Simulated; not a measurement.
Results of a calculation; reference values are marked as such.
Ionisation ladder of neon, from Ne to Ne5+. Each ion is in the ground configuration listed by NIST, and IE = E(next ion) - E(this ion). Code: a radial shooting solver on a logarithmic mesh with Libxc functionals. Model: non-relativistic Kohn-Sham, LDA (Slater exchange, Perdew-Wang correlation), spin-polarised, spherical densities, point nucleus; open shells are filled with parallel spins first.

| species | configuration | E (hartree) | IE, Delta-SCF (eV) | -e(HOMO) (eV) | HOMO | <r> HOMO (bohr) | IE, NIST (eV) | kind | error (eV) |
|---|---|---|---|---|---|---|---|---|---|
| Ne | [Ne] | -128.22992 | 22.182 | 13.547 | 2p | 0.982 | 21.565 | exp. | +0.617 |
| Ne+ | [He] 2s2 2p5 | -127.41475 | 41.582 | 31.388 | 2p down | 0.893 | 40.963 | exp. | +0.619 |
| Ne2+ | [He] 2s2 2p4 | -125.88665 | 63.500 | 52.198 | 2p down | 0.828 | 63.423 | exp. | +0.077 |
| Ne3+ | [He] 2s2 2p3 | -123.55307 | 97.642 | 83.726 | 2p up | 0.744 | 97.190 | semi-emp. | +0.452 |
| Ne4+ | [He] 2s2 2p2 | -119.96480 | 126.99 | 111.96 | 2p up | 0.700 | 126.25 | exp. | +0.7 |
| Ne5+ | [He] 2s2 2p1 | -115.29798 | 158.12 | 142.33 | 2p up | 0.663 | 157.93 | exp. | +0.2 |

Reference values: NIST Atomic Spectra Database (exp. = measured, semi-emp. = semi-empirical, theory = theoretical value adopted there). The ionisation energy per charge of the ion left behind rises most, in proportion, at Ne3+ ([He] 2s2 2p3), from 21.167 to 24.410 eV. Against the entries that are not theoretical the mean signed error is +0.9 % and the largest +2.9 %. Open shells are spherical and high-spin; term and fine-structure splittings are not resolved.

Time and hardware: 7 timed runs behind this took 0.06 to 3.6 s of wall time each (median 0.07 s), on one thread (processor not recorded).
